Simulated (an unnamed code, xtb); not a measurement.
Species: MoH, net charge 0, quartet state (an excited state; the ground state of MoH is a sextet). SMILES: [MoH]

Atoms: Mo1, H2. Bonds: Mo1-H2.

Optimised bond lengths (Å) and angles (degrees) at several levels: GFN-FF with xtb; GFN1-xTB with xtb; GFN2-xTB with xtb; B3LYP-D3(BJ)/def2-TZVP with the unnamed code; PBE0/def2-TZVP with the unnamed code. Both DFT solutions are unrestricted and strongly spin-contaminated (⟨S²⟩ = 4.71 with B3LYP, 4.74 with PBE0), so they are not pure quartets. GFN-FF is a force field and does not distinguish spin states.

```
coordinate  GFN-FF  GFN1-xTB  GFN2-xTB  B3LYP-D3(BJ)/def2-TZVP  PBE0/def2-TZVP
----------  ------  --------  --------  ----------------------  --------------
Mo1-H2       1.565         ?     1.588                   1.704           1.699
```

Problem. Complete the blanks.

Solution. 
- Mo1-H2, GFN1-xTB: 1.594
